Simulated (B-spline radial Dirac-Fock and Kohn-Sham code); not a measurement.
# Form factor and incoherent scattering function of Sg³⁴⁺

System: the Sg³⁴⁺ ion, [Xe] 4f14 5d4 (predicted ground configuration).

The run's input, task.json:

```json
{"items": [{
  "Z": 106,
  "q": 34,
  "cfg": [[1, 0, 2], [2, 0, 2], [2, 1, 6], [3, 0, 2], [3, 1, 6], [3, 2, 10], [4, 0, 2], [4, 1, 6], [4, 2, 10], [4, 3, 14], [5, 0, 2], [5, 1, 6], [5, 2, 4]],
  "A": 269,
  "rrms": 5.9666,
  "do": ["scatter"],
  "s": [0.0, 0.05, 0.1, 0.15, 0.2, 0.25, 0.3, 0.35, 0.4, 0.45, 0.5, 0.6, 0.7, 0.8, 0.9, 1.0, 1.1, 1.2, 1.4, 1.6, 1.8, 2.0, 2.5, 3.0, 3.5, 4.0, 5.0, 6.0],
  "pz": [0, 0.1, 0.2, 0.3, 0.4, 0.5, 0.6, 0.8, 1.0, 1.2, 1.4, 1.6, 1.8, 2.0, 2.5, 3.0, 4.0, 5.0, 7.0, 10.0, 15.0, 20.0, 30.0, 40.0, 60.0, 100.0],
  "hv_scatter": [1000, 2000, 5000, 8047.8, 10000, 20000, 100000, 500000]
}]}
```

Launch: `python xray_run.py task.json out`

Model: configuration-average Dirac-Fock orbitals. Program: a radial B-spline solver. f₀ is the Fourier transform of the spherical electron density, S the Waller-Hartree incoherent function, and s = sin θ/λ. The electron scattering factor follows from the Mott-Bethe formula f_e = 0.023934 Å⁻¹·(Z − f₀)/s².

```
s (Å⁻¹)      f₀       S  f_e (Å)
      0  72.000   0.000        –
   0.05  71.871   0.107  326.738
    0.1  71.486   0.423   82.605
   0.15  70.854   0.936   37.386
    0.2  69.987   1.627   21.548
   0.25  68.902   2.471   14.206
    0.3  67.620   3.441   10.207
   0.35  66.165   4.509    7.783
    0.4  64.563   5.647    6.199
   0.45  62.840   6.832    5.101
    0.5  61.024   8.043    4.306
    0.6  57.220  10.481    3.243
    0.7  53.344  12.882    2.572
    0.8  49.556  15.216    2.111
    0.9  45.967  17.472    1.774
      1  42.646  19.644    1.516
    1.1  39.618  21.718    1.313
    1.2  36.882  23.680    1.149
    1.4  32.189  27.222    0.901
    1.6  28.323  30.282    0.726
    1.8  25.078  32.980    0.598
      2  22.335  35.443    0.501
    2.5  17.352  40.972    0.339
      3  14.455  45.800    0.243
    3.5  12.649  49.862    0.182
      4  11.191  53.088    0.142
      5   8.549  57.594    0.093
      6   6.600  60.643    0.066
```

f₀ starts at the number of electrons, 72, and has fallen to half at s ≈ 1.24 Å⁻¹. The sum of ⟨r²⟩ over the electrons is 7.018 bohr². For an ion f_e diverges as s goes to zero, because of the net charge.

Values without a named source are computed, but for edge energies of neutral atoms, which are taken from tables.
